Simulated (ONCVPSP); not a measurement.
## V (Z = 23): ONCV pseudisation with LDA (Perdew-Wang 92), scalar-relativistic reference atom.

vanadium, optimised norm-conserving Vanderbilt (ONCV), made with ONCVPSP 4.0.1 (LDA (Perdew-Wang 92), scalar-relativistic). Core [Ne], reference 3s2 3p6 3d3 4s1.75 4p0.25. Waves: 3s+4s: rc 1.85 bohr, ncon 5, nbas 8, qcut 6.6 1/bohr, 2 projectors; 3p+4p: rc 1.75 bohr, ncon 3, nbas 6, qcut 9.9 1/bohr, 2 projectors; 3d: rc 1.70 bohr, ncon 3, nbas 7, qcut 8 1/bohr, 2 projectors, debl 0.4 Ha. Local part: polynomial inside 1.30 bohr (lpopt 5, dvloc0 3 Ha). Core correction: none.

All-electron outer shells of the reference configuration (LDA (PZ), scalar-relativistic, ld1.x):

```tsv
shell	level (eV)	outermost node (bohr)	outermost maximum (bohr)
2s	-601.44	0.09	0.26
2p	-503.19	–	0.21
3s	-70.20	0.38	0.82
3p	-44.32	0.35	0.84
3d	-5.73	–	0.88
4s	-5.08	1.17	2.72
4p	-1.72	1.30	3.59
```

What the tests gave:

```
Cutoffs needed           : 27 Ha and 30 Ha (the cutoffs (Ha) at which the residual kinetic energy of the hardest occupied pseudo-wave falls to 1 and 0.1 mHa per electron)
Ghost test               : no bound ghost flagged; no localised positive-energy state flagged
Largest excitation error : +73 meV (all-electron minus pseudo) for 3s2 3p6 3d2 4s2 4p0, out of 4 test configurations
```

Generation and tests took about 2.8 s on one core of a shared server CPU.
